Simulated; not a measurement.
The numbers below are computed, except where a source is named.
Problem. The mean radii <r> (bohr) of the occupied orbitals of an atom or ion are listed with their occupations. Code: a radial shooting solver on a logarithmic mesh with Libxc functionals. Model: scalar-relativistic Kohn-Sham, LDA (Slater exchange, VWN5 correlation), spin-polarised, spherical densities, finite nucleus; Fermi nuclear charge, rms radius of each element as measured or else 0.836 A^(1/3) + 0.57 fm.

| orbital | occ. | <r> |
|---|---|---|
| 1s up | 1 | 0.01481 |
| 1s down | 1 | 0.01481 |
| 2s up | 1 | 0.06226 |
| 2s down | 1 | 0.06226 |
| 2p up | 3 | 0.05720 |
| 2p down | 3 | 0.05720 |
| 3s up | 1 | 0.1606 |
| 3s down | 1 | 0.1606 |
| 3p up | 3 | 0.1636 |
| 3p down | 3 | 0.1636 |
| 3d up | 5 | 0.1484 |
| 3d down | 5 | 0.1484 |
| 4s up | 1 | 0.3505 |
| 4s down | 1 | 0.3505 |
| 4p up | 3 | 0.3753 |
| 4p down | 3 | 0.3753 |
| 4d up | 5 | 0.3915 |
| 4d down | 5 | 0.3915 |
| 4f up | 7 | 0.3970 |
| 4f down | 7 | 0.3970 |
| 5s up | 1 | 0.7487 |
| 5s down | 1 | 0.7486 |
| 5p up | 3 | 0.8456 |
| 5p down | 3 | 0.8449 |
| 5d up | 5 | 1.025 |
| 5d down | 5 | 1.020 |
| 6s up | 1 | 1.655 |
| 6s down | 1 | 1.647 |
| 6p up | 2 | 1.946 |

Name the element and its charge. Open shells, if any, are filled with parallel spins first.

Solution. Z = 87, francium, charge +5: Fr5+ in [Hg] 6p2. The 1s radius gives Z: for a bare nucleus <r> = (2 gamma + 1)/(2Z) with gamma = sqrt(1 - (Z/c)^2), 0.01463 bohr for Z = 87, and screening makes it slightly larger (0.01481 here). The occupations add up to 82, and the charge is Z minus that.

Cost: the run behind this needed 0.3 s of wall time on one thread (processor not recorded).
